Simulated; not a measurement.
Reactions of ClHO3W, SMILES `[O]=[W](=[O])([OH])[Cl]`.

Computed with an electronic-structure code on PBE0-D4/def2-TZVP structures; ΔE is electronic, products minus reactants. CBS: MP2 limit from def2 TZ/QZ plus the TZ coupled-cluster correction, frozen cores. This one scheme is used for every species. Functionals use def2-TZVPP. def2 core potentials past Kr. For W outer-core shells are correlated without core-valence functions, which leaves a few kJ/mol of doubt a bond. One conformer a species, not always the lowest.

| reaction | CCSD(T)/CBS(def2) (eV) |
| --- | --- |
| `[O]=[W](=[O])([OH])[Cl]` + H₂O → `[O]=[W](=[O])([OH])[OH]` + HCl | 0.30 |
| `[O]=[W](=[O])([OH])[Cl]` + CH₄ → `[CH3][W](=[O])(=[O])[OH]` + HCl | 1.35 |
| `[O]=[W](=[O])([OH])[Cl]` + NH₃ → `[NH2][W](=[O])(=[O])[Cl]` + H₂O | ? |
| `[O]=[W](=[O])([OH])[Cl]` + CH₄ → `[CH3][W](=[O])(=[O])[Cl]` + H₂O | ? |
| `[O]=[W](=[O])([OH])[Cl]` + H–F → `[O]=[W](=[O])([OH])[F]` + HCl | 0.09 |
| `[O]=[W](=[O])([OH])[Cl]` + H–F → `[O]=[W](=[O])([F])[Cl]` + H₂O | -0.15 |
| `[O]=[W](=[O])([OH])[Cl]` + HCl → `[O]=[W](=[O])([Cl])[Cl]` + H₂O | -0.26 |

Question: Fill in the missing values. (Estimate.)

Answer: Computed: `[O]=[W](=[O])([OH])[Cl]` + NH₃ → `[NH2][W](=[O])(=[O])[Cl]` + H₂O: +0.15 eV; `[O]=[W](=[O])([OH])[Cl]` + CH₄ → `[CH3][W](=[O])(=[O])[Cl]` + H₂O: +1.07 eV.

Largest T1 diagnostic: 0.023, for `[CH3][W](=[O])(=[O])[OH]`.

Wall times of runs on species here (2 to 9 atoms): PBE0-D4/def2-TZVPP single point (13 runs), 0.15 to 5.5 s each; CCSD(T)/def2-TZVPP single point (13 runs), 0.25 s to 6.7 min each. They ran on 2 to 4 threads of various AMD EPYC, Arm Neoverse and Intel Xeon processors (where recorded). Some hosts were shared, and the program was a development build.
